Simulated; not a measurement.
Be I, configuration [He] 2s2 (the NIST ground configuration).

Calculated with a radial shooting solver on a logarithmic mesh with Libxc functionals: Dirac Kohn-Sham, PBEsol, spin-unpolarised, spherical densities, point nucleus.

Energy parts (eV):
total: -395.522
kinetic: 393.357
electron-nucleus: -912.135
Hartree: 194.342
exchange-correlation: -71.086

Orbitals (lengths in bohr, moments of r in powers of bohr; r(max) is where P^2 peaks):
| orbital | occ. | eigenvalue (eV) | r(max) | small-component weight |
|---|---|---|---|---|
| 1s1/2 | 2 | -105.4533 | 0.2673 | 1.78e-04 |
| 2s1/2 | 2 | -5.5432 | 2.054 | 1.48e-05 |

The highest occupied level is 2s1/2 at -5.543 eV. Summed over all electrons, <r^2> = 16.90 bohr^2, which gives a Langevin (diamagnetic) susceptibility term of -13.4 x 10^-6 cm^3/mol. The density falls to 0.001 e/bohr^3 at r = 4.14 bohr. For comparison, the ionisation energy in NIST's Atomic Spectra Database is 9.323 eV (measured). In exact Kohn-Sham theory the highest level is minus the ionisation energy, but local and semilocal functionals leave it too shallow, through self-interaction and a potential that decays too fast; potentials with the right tail come closer.

Timing: the run behind this needed 0.03 s of wall time on one thread (processor not recorded).
